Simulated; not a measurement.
```yaml
crystal:
  periodic: [false, false, false]
  atoms:
    - {symbol: C, position_ang: [-0.386476, -1.943284, 0.264631]}
    - {symbol: C, position_ang: [-0.028850, -0.517341, -0.150910]}
    - {symbol: C, position_ang: [1.445471, -0.470572, -0.542404]}
    - {symbol: C, position_ang: [-0.887352, -0.120389, -1.348606]}
    - {symbol: C, position_ang: [-0.299588, 0.418621, 1.039125]}
    - {symbol: Si, position_ang: [0.038086, 2.260305, 0.859395]}
    - {symbol: H, position_ang: [0.214444, -2.264358, 1.120090]}
    - {symbol: H, position_ang: [-0.208973, -2.646355, -0.554350]}
    - {symbol: H, position_ang: [-1.440146, -2.016031, 0.548334]}
    - {symbol: H, position_ang: [1.740673, 0.523104, -0.888789]}
    - {symbol: H, position_ang: [1.651506, -1.178378, -1.349905]}
    - {symbol: H, position_ang: [2.086104, -0.732435, 0.304550]}
    - {symbol: H, position_ang: [-0.638080, 0.880110, -1.711103]}
    - {symbol: H, position_ang: [-1.950160, -0.126265, -1.090297]}
    - {symbol: H, position_ang: [-0.739668, -0.819586, -2.176134]}
    - {symbol: H, position_ang: [0.284240, 0.079017, 1.904256]}
    - {symbol: H, position_ang: [-1.350933, 0.323844, 1.339696]}
    - {symbol: H, position_ang: [-0.785199, 2.885243, -0.211245]}
    - {symbol: H, position_ang: [-0.304775, 2.926139, 2.145918]}
    - {symbol: H, position_ang: [1.467971, 2.547908, 0.563846]}
basis:
  gaussian: {orbitals: def2-SVPD}
hamiltonian: {xc: {name: RPBE}, pseudopotentials: {relativity: scalar}}
accuracy: high
```

```sh
$ dft run in.yaml --threads 2 --pin off --events-out ev --progress --plain --max-ram 32768MiB --backend cpu
```

Shortened log:

```
Functional definition: RPBE
4792 factors; integrals over basis functions are off by at most 3.6e-9 eV
mean field evaluation 1: about -13284.9659 eV, gradient 8.0e1 eV
mean field evaluation 2: about -13243.9737 eV, gradient 1.4e2 eV
mean field evaluation 4: about -13301.2869 eV, gradient 1.1e1 eV
mean field evaluation 8: about -13301.5435 eV, gradient 3.2e-1 eV
mean field evaluation 16: about -13301.5437 eV, gradient 8.2e-5 eV
mean field -13301.54373906 eV, -488.8227163001 hartree, gradient 2.3e-8 eV, S^2 0.000000; 0 other end points of the search recorded, 0 dependent functions left out
reference -13301.54374494 eV, -488.8227165162 hartree; 29, 29 occupied and 207, 207 virtual orbitals, 4792 factors
Total energy: -13301.54374494 eV, -488.8227165162 hartree
Relativity: scalar
```

It took 24 s on 2 threads of an AMD EPYC 7R13 on a shared host, with 1.8 GiB of host memory at the peak.
